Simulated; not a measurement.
Species: Rg. Configuration: [Rn] 5f14 6d9.75 7s1.25 (fractional occupations, a model configuration).

Calculated with a radial shooting solver on a logarithmic mesh with Libxc functionals: scalar-relativistic Kohn-Sham, SOGGA, spin-polarised, spherical densities, point nucleus; open shells are filled with parallel spins first (spin-orbit coupling, left out, can overturn this in heavy ions).

Energy parts (hartree):
total: -45912.7709
kinetic: 61384.3352
electron-nucleus: -123013.8694
Hartree: 16378.6413
exchange-correlation: -661.8780

Orbitals (lengths in bohr, moments of r in powers of bohr; r(90%) holds 90 % of the orbital's charge):
1s up: occ. 1; eigenvalue (hartree) -6941.585; <r^2> 0.0001431; <r> 0.009895; r(90%) 0.0189
1s down: occ. 1; eigenvalue (hartree) -6941.584; <r^2> 0.0001431; <r> 0.009895; r(90%) 0.0189
2s up: occ. 1; eigenvalue (hartree) -1407.097; <r^2> 0.002088; <r> 0.04163; r(90%) 0.0659
2s down: occ. 1; eigenvalue (hartree) -1407.096; <r^2> 0.002088; <r> 0.04163; r(90%) 0.0659
2p up: occ. 3; eigenvalue (hartree) -1055.485; <r^2> 0.002182; <r> 0.04206; r(90%) 0.0692
2p down: occ. 3; eigenvalue (hartree) -1055.485; <r^2> 0.002182; <r> 0.04206; r(90%) 0.0692
3s up: occ. 1; eigenvalue (hartree) -375.6442; <r^2> 0.01361; <r> 0.1088; r(90%) 0.161
3s down: occ. 1; eigenvalue (hartree) -375.6439; <r^2> 0.01361; <r> 0.1088; r(90%) 0.161
3p up: occ. 3; eigenvalue (hartree) -281.9428; <r^2> 0.01640; <r> 0.1187; r(90%) 0.178
3p down: occ. 3; eigenvalue (hartree) -281.9425; <r^2> 0.01640; <r> 0.1187; r(90%) 0.178
3d up: occ. 5; eigenvalue (hartree) -225.6785; <r^2> 0.01400; <r> 0.1095; r(90%) 0.169
3d down: occ. 5; eigenvalue (hartree) -225.6781; <r^2> 0.01400; <r> 0.1095; r(90%) 0.169
4s up: occ. 1; eigenvalue (hartree) -106.4773; <r^2> 0.06094; <r> 0.2323; r(90%) 0.332
4s down: occ. 1; eigenvalue (hartree) -106.4768; <r^2> 0.06094; <r> 0.2323; r(90%) 0.332
4p up: occ. 3; eigenvalue (hartree) -76.24060; <r^2> 0.07750; <r> 0.2613; r(90%) 0.376
4p down: occ. 3; eigenvalue (hartree) -76.24006; <r^2> 0.07750; <r> 0.2613; r(90%) 0.376
4d up: occ. 5; eigenvalue (hartree) -54.83231; <r^2> 0.08361; <r> 0.2698; r(90%) 0.397
4d down: occ. 5; eigenvalue (hartree) -54.83170; <r^2> 0.08361; <r> 0.2698; r(90%) 0.397
4f up: occ. 7; eigenvalue (hartree) -34.79435; <r^2> 0.07581; <r> 0.2564; r(90%) 0.390
4f down: occ. 7; eigenvalue (hartree) -34.79378; <r^2> 0.07581; <r> 0.2564; r(90%) 0.390
5s up: occ. 1; eigenvalue (hartree) -27.17884; <r^2> 0.2360; <r> 0.4595; r(90%) 0.646
5s down: occ. 1; eigenvalue (hartree) -27.17788; <r^2> 0.2360; <r> 0.4595; r(90%) 0.646
5p up: occ. 3; eigenvalue (hartree) -17.17052; <r^2> 0.3190; <r> 0.5332; r(90%) 0.754
5p down: occ. 3; eigenvalue (hartree) -17.16951; <r^2> 0.3190; <r> 0.5332; r(90%) 0.754
5d up: occ. 5; eigenvalue (hartree) -9.41880; <r^2> 0.4116; <r> 0.6029; r(90%) 0.868
5d down: occ. 5; eigenvalue (hartree) -9.41758; <r^2> 0.4115; <r> 0.6029; r(90%) 0.868
5f up: occ. 7; eigenvalue (hartree) -2.32498; <r^2> 0.6221; <r> 0.7304; r(90%) 1.10
5f down: occ. 7; eigenvalue (hartree) -2.32314; <r^2> 0.6216; <r> 0.7302; r(90%) 1.10
6s up: occ. 1; eigenvalue (hartree) -4.69622; <r^2> 0.9975; <r> 0.9462; r(90%) 1.33
6s down: occ. 1; eigenvalue (hartree) -4.69330; <r^2> 0.9968; <r> 0.9459; r(90%) 1.33
6p up: occ. 3; eigenvalue (hartree) -2.07296; <r^2> 1.613; <r> 1.199; r(90%) 1.71
6p down: occ. 3; eigenvalue (hartree) -2.06683; <r^2> 1.607; <r> 1.197; r(90%) 1.71
6d up: occ. 5; eigenvalue (hartree) -0.24614; <r^2> 4.068; <r> 1.854; r(90%) 2.87
6d down: occ. 4.75; eigenvalue (hartree) -0.23056; <r^2> 4.038; <r> 1.846; r(90%) 2.86
7s up: occ. 1; eigenvalue (hartree) -0.32439; <r^2> 7.286; <r> 2.531; r(90%) 3.73
7s down: occ. 0.25; eigenvalue (hartree) -0.30296; <r^2> 7.377; <r> 2.543; r(90%) 3.76

The highest occupied level is 6d down at -6.274 eV. The density falls to 0.001 e/bohr^3 at r = 4.34 bohr. Spin moment in Bohr magnetons: 1.

Run time: the calculation behind this took 0.57 s (wall time) on one thread (processor not recorded).
